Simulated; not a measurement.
Reactions of C$_{2}$H$_{6}$SSi, SMILES `[SiH3]C=CS`.

Computed with an electronic-structure code on PBE0-D4/def2-TZVP structures; ΔE is electronic, products minus reactants. CCSD(T)/CBS is the MP2 limit (def2-TZVPP, def2-QZVPP) plus CCSD(T) − MP2 in def2-TZVPP, frozen cores. This one scheme is used for every species, atoms too. Double bonds are as drawn, so ΔE can hold a change between cis and trans. Functionals use def2-TZVPP. No spin–orbit coupling; open shells (•) take unrestricted orbitals. Spin–orbit coupling would lower the free atoms: a little for C, S, Si. Elements past krypton have def2 core potentials. For I, Sc outer-core shells are correlated without core-valence functions, so the limit isn't a true one: a few kJ/mol of doubt a bond, and 10 to 20 or more in all where bonds break to atoms. Scalar relativity is left out up to krypton. One conformer a species, not always the lowest.

```json
{"reaction": "`[SiH3]/C=C\\S` + `C=NCS` → `C=NCS[SiH3]` + `C=CS`", "CCSD(T)/CBS(def2) (kcal/mol)": "-13.6"}
{"reaction": "`[SiH3]/C=C\\S` + `[NH2][Sc]([OH])[O][SiH3]` → `[NH2][Sc]([O][SiH3])[O][SiH3]` + `C=CS`", "CCSD(T)/CBS(def2) (kcal/mol)": "?"}
{"reaction": "`[SiH3]/C=C\\S` → `C=CS` + `[SiH2]`", "CCSD(T)/CBS(def2) (kcal/mol)": "56.8"}
{"reaction": "`[SiH3]/C=C\\S` → 2 C• + 6 H• + S• + Si•", "CCSD(T)/CBS(def2) (kcal/mol)": "833.7"}
{"reaction": "`[SiH3]/C=C\\S` + HI → `[SiH3]/C=C/I` + H₂S", "CCSD(T)/CBS(def2) (kcal/mol)": "-1.1"}
{"reaction": "`[SiH3]/C=C\\S` + `CC(C)=N` → `CC(C)=N[SiH3]` + `C=CS`", "CCSD(T)/CBS(def2) (kcal/mol)": "?"}
{"reaction": "`[SiH3]/C=C\\S` + `NC=O` → `O=CN[SiH3]` + `C=CS`", "CCSD(T)/CBS(def2) (kcal/mol)": "?"}
{"reaction": "`[SiH3]/C=C\\S` + `C[O][Al]([OH])[F]` → `C[O][Al]([F])[O][SiH3]` + `C=CS`", "CCSD(T)/CBS(def2) (kcal/mol)": "-25.1"}
{"reaction": "`[SiH3]/C=C\\S` + H–F → `F/C=C/[SiH3]` + H₂S", "CCSD(T)/CBS(def2) (kcal/mol)": "7.2"}
{"reaction": "`[SiH3]/C=C\\S` + `O[SiH3]` → `[SiH3]O/C=C\\S` + SiH₄", "CCSD(T)/CBS(def2) (kcal/mol)": "15.3"}
```

Fill in the missing values. (Best estimate.)

The program gave: `[SiH3]/C=C\S` + `[NH2][Sc]([OH])[O][SiH3]` → `[NH2][Sc]([O][SiH3])[O][SiH3]` + `C=CS`: -26.6 kcal/mol; `[SiH3]/C=C\S` + `CC(C)=N` → `CC(C)=N[SiH3]` + `C=CS`: -5.9 kcal/mol; `[SiH3]/C=C\S` + `NC=O` → `O=CN[SiH3]` + `C=CS`: -12.1 kcal/mol.

Largest T1 diagnostic: 0.016, for `NC=O`.

Wall times of runs on species here (2 to 14 atoms): PBE0-D4/def2-TZVPP single point (21 runs), 0.15 to 7 s each on 2 to 4 threads, plus one NVIDIA H100 GPU for 3 of the runs; CCSD(T)/def2-TZVPP single point (21 runs), 0.25 s to 4.3 min each on 2 to 4 threads, plus one NVIDIA H100 GPU for 4 of the runs; MP2/def2-QZVPP single point (13 runs), 3.4 to 62 s each on 2 to 4 threads, plus one NVIDIA H100 GPU for 3 of the runs; PBE0-D4/def2-TZVP vibrational analysis (17 runs), 0.9 s to 4.8 min each on 2 to 4 threads, plus one NVIDIA H100 GPU for 2 of the runs. They ran on various AMD EPYC, Arm Neoverse and Intel Xeon processors (where recorded). Some hosts and some GPUs were shared, so the times are rough. The program was a development build.
